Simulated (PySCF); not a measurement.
C$_{4}$H$_{3}$O, doublet, geometry from GFN2-xTB. Base run: PBE0/6-31G run with PySCF.

Geometry (Å):
```xyz
8

O     -0.0041     0.0720     1.1778
C      0.0152     1.1115     0.3644
C     -0.0172    -1.0244     0.3857
C      0.0159     0.7767    -0.9444
C     -0.0058    -0.6516    -0.9235
H     -0.0338    -1.9815     0.8670
H      0.0294     1.4196    -1.7973
H     -0.0117    -1.2874    -1.7855
```
Charge 0, spin multiplicity 2.
Orbitals are unrestricted.
All else is at PySCF's defaults.

Each row names what was changed in the base input (with any setting that the change needs).

| change | basis functions | E (Eh) | HOMO (eV) | dipole (D) |
|---|---|---|---|---|
| base | 51 | -228.98205 | -6.64 | 1.61 |
| basis = x2c-TZVPall; relativity = spin-free X2C | 173 | -229.26122 | -6.65 | 1.29 |
| basis = jorge-DZP-DKH; relativity = none | 90 | -229.09136 | -6.60 | 1.26 |
| basis = x2c-TZVPall; relativity = spin-free X2C; nucleus = Gaussian (with nucmod='G') | 173 | -229.26119 | -6.65 | 1.29 |
| basis = cc-pVDZ-DK; relativity = spin-free X2C; nucleus = Gaussian (with nucmod='G') | 85 | -229.19205 | -6.52 | 1.20 |
| basis = cc-pVDZ-DK; relativity = spin-free X2C | 85 | -229.19208 | -6.52 | 1.20 |
| basis = x2c-TZVPall; relativity = none | 173 | -229.14378 | -6.65 | 1.29 |
| basis = cc-pVDZ-DK; relativity = none | 85 | -229.07379 | -6.52 | 1.20 |
| basis = jorge-DZP-DKH; relativity = spin-free X2C | 90 | -229.20764 | -6.60 | 1.26 |
| basis = jorge-DZP-DKH; relativity = spin-free X2C; nucleus = Gaussian (with nucmod='G') | 90 | -229.20761 | -6.60 | 1.26 |

Absolute energies of different levels of theory aren't comparable as measures of quality.

Open shells are given as the SCF converged; they aren't shown to be the lowest states, and a large step between rows can be another state.

Basis sets contracted for a relativistic Hamiltonian are a mismatch without it, so the rows without relativity aren't non-relativistic limits. No row has spin-orbit coupling; sets with core potentials leave out the core electrons.
